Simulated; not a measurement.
CH₇AlB₂, closed shell: a single point away from equilibrium.

Input (in.yaml):

```yaml
crystal:
  periodic: [false, false, false]
  atoms:
    - {symbol: B, position_ang: [-0.425100, 1.992300, 0.277000]}
    - {symbol: B, position_ang: [-0.067400, 0.334800, -0.083600]}
    - {symbol: C, position_ang: [0.285900, -0.715400, 1.116800]}
    - {symbol: Al, position_ang: [0.279200, -0.705100, -1.916800]}
    - {symbol: H, position_ang: [-1.499800, 2.263500, 0.380400]}
    - {symbol: H, position_ang: [0.278000, 2.908900, 0.158900]}
    - {symbol: H, position_ang: [-0.864100, -1.260100, 1.431600]}
    - {symbol: H, position_ang: [0.771800, -0.702000, 2.121100]}
    - {symbol: H, position_ang: [0.839500, -1.798100, 0.765900]}
    - {symbol: H, position_ang: [0.460400, -2.353100, -1.744500]}
    - {symbol: H, position_ang: [0.155700, -0.000700, -3.196000]}
basis:
  gaussian: {orbitals: def2-TZVPP}
hamiltonian: {xc: {name: wB97M-V}}
output: {forces: true}
```

Launched with

```bash
dft run in.yaml --threads 8 --pin off --events-out ev --progress --plain --max-ram 10444MiB
```

What the program printed:

```
Functional definition: wB97M-V
  name "wB97M-V"
  cite "Mardirossian & Head-Gordon, J. Chem. Phys. 144, 214110 (2016) doi:10.1063/1.4952647"
  cite "Becke, J. Chem. Phys. 107, 8554 (1997) doi:10.1063/1.475007"
  cite "Vydrov & Van Voorhis, J. Chem. Phys. 133, 244103 (2010) doi:10.1063/1.3521275"
  # Of w^i u^j: cxij and so on, Table III.
  parameter omega = 0.3/bohr
  parameter cx = 0.15
  parameter cx01 = 1.007
  parameter cx10 = 0.259
  parameter css00 = 0.443
  parameter css04 = -1.437
  parameter css10 = -4.535
  parameter css20 = -3.390
  parameter css43 = 4.278
  parameter cos00 = 1.000
  parameter cos10 = 1.358
  parameter cos20 = 2.924
  parameter cos21 = -8.812
  parameter cos60 = -1.390
  parameter cos61 = 9.142
  parameter b = 6.0
  parameter c = 0.01
  gx(w, u) = 1 - cx + cx01*u + cx10*w
  gss(w, u) = css00 + css04*u^4 + css10*w + css20*w^2 + css43*w^4*u^3
  gos(w, u) = cos00 + cos10*w + (cos20 + cos21*u)*w^2 + (cos60 + cos61*u)*w^6
  exchange = spin_sum(e_x_unif_sr(omega)*gx(b97_w, b97_u_x)) + cx*exact_x_sr(omega) + exact_x_lr(omega)
  correlation = spin_sum(e_c_pw_mod_same_spin*gss(b97_w, b97_u_same))
      + integral(e_c_pw_mod_opposite_spin*gos(b97_w_opposite, b97_u_opposite)) + vv10(b, c)
1203 factors; their error is unknown
341 factors; integrals over basis functions are off by at most 1.3e-5 eV
mean field evaluation 1: about -9092.3059 eV, gradient 3.4e1 eV
mean field evaluation 2: about -9093.8188 eV, gradient 2.5e1 eV
mean field evaluation 4: about -9095.5111 eV, gradient 9.5e-1 eV
mean field evaluation 8: about -9095.5087 eV, gradient 5.0e-1 eV
mean field evaluation 16: about -9095.5092 eV, gradient 2.8e-4 eV
mean field -9095.50918817 eV, -334.2537975077 hartree, gradient 7.1e-5 eV, S^2 0.000000; 0 other end points of the search recorded, 0 dependent functions left out
the calculation of the forces begins
reference -9095.50925360 eV, -334.2537999122 hartree; 18, 18 occupied and 215, 215 virtual orbitals, 1203 factors
Total energy: -9095.50925360 eV, -334.2537999122 hartree
Atom 0 at    -0.425100     1.992300     0.277000 Å, force     1.488934    -2.656712    -1.391924 eV/Å
Atom 1 at    -0.067400     0.334800    -0.083600 Å, force     0.833074     0.786788     2.343981 eV/Å
Atom 2 at     0.285900    -0.715400     1.116800 Å, force    -1.314833    -5.108869     0.112408 eV/Å
Atom 3 at     0.279200    -0.705100    -1.916800 Å, force    -0.458873    -1.537044     1.761785 eV/Å
Atom 4 at    -1.499800     2.263500     0.380400 Å, force    -2.304008     0.544290     0.527355 eV/Å
Atom 5 at     0.278000     2.908900     0.158900 Å, force     0.789650     0.423265     0.173138 eV/Å
Atom 6 at    -0.864100    -1.260100     1.431600 Å, force     2.910636     1.706055    -1.095351 eV/Å
Atom 7 at     0.771800    -0.702000     2.121100 Å, force    -0.537797     1.352318    -0.661153 eV/Å
Atom 8 at     0.839500    -1.798100     0.765900 Å, force    -1.527324     2.821953     0.317196 eV/Å
Atom 9 at     0.460400    -2.353100    -1.744500 Å, force     0.028634     0.964554    -0.252014 eV/Å
Atom 10 at     0.155700    -0.000700    -3.196000 Å, force     0.091907     0.703404    -1.835421 eV/Å
Dipole moment:     0.062462    -0.036320     0.084958 e Å
```

Time: 7.5 s of wall clock on 8 CPU threads of an Arm Neoverse N1; the host was shared. Peak host memory: 0.75 GiB.
